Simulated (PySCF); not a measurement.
Can point charges reproduce the dipole moment of `C#C/C=C(\C#N)O[SiH2]O`?

Coordinates (GFN2-xTB, Å) and charges (e) from the PBE0/pcSseg-1 density (PySCF):

```json
{"atom": "C1", "x": "3.788", "y": "0.166", "z": "0.609", "Mulliken": "-0.3200", "IAO": "-0.2046", "Hirshfeld": "-0.0859", "ESP-fitted": "-0.3962"}
{"atom": "C2", "x": "2.651", "y": "0.489", "z": "0.387", "Mulliken": "+0.3124", "IAO": "-0.0335", "Hirshfeld": "-0.0484", "ESP-fitted": "+0.0670"}
{"atom": "C3", "x": "1.336", "y": "0.901", "z": "0.133", "Mulliken": "-0.1488", "IAO": "-0.1775", "Hirshfeld": "-0.0408", "ESP-fitted": "-0.2525"}
{"atom": "C4", "x": "0.298", "y": "0.041", "z": "0.059", "Mulliken": "+0.3111", "IAO": "+0.1845", "Hirshfeld": "+0.1010", "ESP-fitted": "+0.1689"}
{"atom": "C5", "x": "0.517", "y": "-1.348", "z": "0.237", "Mulliken": "+0.0331", "IAO": "+0.1053", "Hirshfeld": "+0.0754", "ESP-fitted": "+0.3747"}
{"atom": "N6", "x": "0.682", "y": "-2.475", "z": "0.376", "Mulliken": "-0.2086", "IAO": "-0.1980", "Hirshfeld": "-0.1835", "ESP-fitted": "-0.4234"}
{"atom": "O7", "x": "-0.949", "y": "0.475", "z": "-0.187", "Mulliken": "-0.6089", "IAO": "-0.5772", "Hirshfeld": "-0.1859", "ESP-fitted": "-0.4126"}
{"atom": "Si8", "x": "-2.376", "y": "-0.343", "z": "-0.254", "Mulliken": "+0.9564", "IAO": "+1.2310", "Hirshfeld": "+0.4637", "ESP-fitted": "+0.8597"}
{"atom": "O9", "x": "-3.439", "y": "0.780", "z": "-0.710", "Mulliken": "-0.5393", "IAO": "-0.7865", "Hirshfeld": "-0.3043", "ESP-fitted": "-0.7003"}
{"atom": "H10", "x": "4.777", "y": "-0.126", "z": "0.801", "Mulliken": "+0.0549", "IAO": "+0.2102", "Hirshfeld": "+0.0998", "ESP-fitted": "+0.3102"}
{"atom": "H11", "x": "1.162", "y": "1.960", "z": "-0.007", "Mulliken": "+0.1416", "IAO": "+0.1912", "Hirshfeld": "+0.0706", "ESP-fitted": "+0.2178"}
{"atom": "H12", "x": "-2.650", "y": "-0.874", "z": "1.078", "Mulliken": "-0.1248", "IAO": "-0.1690", "Hirshfeld": "-0.0791", "ESP-fitted": "-0.1489"}
{"atom": "H13", "x": "-2.382", "y": "-1.319", "z": "-1.327", "Mulliken": "-0.1108", "IAO": "-0.1489", "Hirshfeld": "-0.0699", "ESP-fitted": "-0.1080"}
{"atom": "H14", "x": "-3.415", "y": "1.673", "z": "-0.377", "Mulliken": "+0.2518", "IAO": "+0.3732", "Hirshfeld": "+0.1872", "ESP-fitted": "+0.4437"}
```

**Question.** Form Σ q r in debye for every column and set it beside the full dipole.

**Answer.** The full density gives (-0.38, 3.15, 0.51) D, 3.22 D in size; dipole vectors point from the negative to the positive end.

```json
{"scheme": "Mulliken", "μx": "-1.41", "μy": "1.72", "μz": "0.33", "size (D)": "2.25", "share of the full size (%)": "70", "angle to the full dipole (°)": "32"}
{"scheme": "IAO", "μx": "-0.21", "μy": "0.73", "μz": "0.94", "size (D)": "1.21", "share of the full size (%)": "38", "angle to the full dipole (°)": "43"}
{"scheme": "Hirshfeld", "μx": "-0.71", "μy": "1.91", "μz": "0.13", "size (D)": "2.04", "share of the full size (%)": "63", "angle to the full dipole (°)": "14"}
{"scheme": "ESP-fitted", "μx": "-0.37", "μy": "3.14", "μz": "0.53", "size (D)": "3.21", "share of the full size (%)": "100", "angle to the full dipole (°)": "0"}
```

**Question.** Which set comes closest?

**Answer.** Length of the difference vector: ESP-fitted 0.03 D, Hirshfeld 1.34 D, Mulliken 1.77 D, IAO 2.47 D. Closest: ESP-fitted. 

**Question.** What is left for the Hirshfeld atoms' own dipoles?

**Answer.** The shares of the density sum to the whole, so what Σ q r misses lies in dipoles about the nuclei. The atomic dipoles sum to (-0.38, 3.15, 0.51) − (-0.71, 1.91, 0.13) = (0.33, 1.24, 0.38) D, 1.34 D in size.

**Question.** With the origin at the mean of the coordinates, (0.000, 0.000, 0.058) Å, which are the largest single terms, by size, of the Mulliken dipole along the direction of the full one?

**Answer.** O9 -2.71, N6 +2.46, H14 +2.39, O7 -1.58, H11 +1.21 D; all 14 atoms together +1.91 D. The single terms depend on the origin, their sum doesn't.

**Question.** Give the size of the full dipole in other units.

**Answer.** 3.22 D = 1.266 au = 0.670 e·Å = 10.73 × 10⁻³⁰ C·m.

Geometry: GFN2-xTB, one conformer, isolated molecule.

The run behind these numbers computed NMR shieldings as well. On Arm Neoverse V2, one thread (shared host), this took 26 s and 0.82 GiB of memory at its peak.

Shape of the structure used: `[CH:1]#[C:2]/[CH:3]=[C:4](\[C:5]#[N:6])[O:7][SiH2:8][OH:9]`: C3–C4–O7–Si8 -177°, C4–O7–Si8–O9 -176°, H–O9–Si8–O7 -40°.
